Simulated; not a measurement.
Excited configurations of Cf XLII: one electron is placed in a higher orbital outside [Kr] 4d10 4f10. The ground configuration is [Kr] 4d10 4f11. Calculated with a radial shooting solver on a logarithmic mesh with Libxc functionals: scalar-relativistic Kohn-Sham, BLYP, spin-polarised, spherical densities, finite nucleus; open shells are filled with parallel spins first (spin-orbit coupling, left out, can overturn this in heavy ions); Fermi nuclear charge, rms radius 5.84 fm (estimated from 0.836 A^(1/3) + 0.57 fm). Excitation = E - E(ground); binding = E(ion) - E, where the ion is the core of charge +42; n* = 42/sqrt(2 binding) in atomic units. These energies are relativistic, and a one-electron ion of charge +42 with no core already has n* below n in this formula (scalar-relativistic equation, point nucleus: 5s 4.959, 5p 4.976, 5d 4.988, 5f 4.994, 6s 5.958, 6p 5.975, 6d 5.987, 6f 5.992, 7s 6.957, 7p 6.974, 7d 6.986, 7f 6.992). The quantum defect is therefore taken as that value minus n*, so that it holds no relativistic shift of the bare ion.

| outer orbital | excitation (eV) | binding (eV) | n* | quantum defect | eigenvalue (eV) |
|---|---|---|---|---|---|
| 5s | 285.87 | 1682.6 | 3.777 | 1.182 | -1662.4 |
| 5p | 466.43 | 1502.0 | 3.997 | 0.978 | -1483.6 |
| 5d | 640.41 | 1328.1 | 4.251 | 0.737 | -1310.3 |
| 5f | 808.87 | 1159.6 | 4.549 | 0.444 | -1141.6 |
| 6s | 922.40 | 1046.1 | 4.790 | 1.168 | -1035.0 |
| 6p | 1012.5 | 956.02 | 5.010 | 0.964 | -945.87 |
| 6d | 1102.4 | 866.05 | 5.264 | 0.723 | -856.21 |
| 6f | 1189.6 | 778.87 | 5.551 | 0.441 | -769.04 |
| 7s | 1252.3 | 716.21 | 5.789 | 1.168 | -708.65 |
| 7p | 1304.3 | 664.13 | 6.011 | 0.962 | -656.98 |
| 7d | 1357.2 | 611.24 | 6.266 | 0.720 | -604.35 |
| 7f | 1408.5 | 559.93 | 6.547 | 0.445 | -553.14 |

The Delta-SCF ionisation energy is 1968.5 eV (NIST Atomic Spectra Database: 1880 eV, theoretical). Self-interaction in the functional shifts the binding energies and quantum defects, so they are the method's values and not measured ones. Open shells are spherical and high-spin; term and fine-structure splittings are not resolved. Spin-orbit splitting is averaged out at the scalar-relativistic level.

Time and hardware: 14 timed runs behind this needed 0.21 to 0.37 s of wall time each (median 0.23 s), on one thread (processor not recorded).
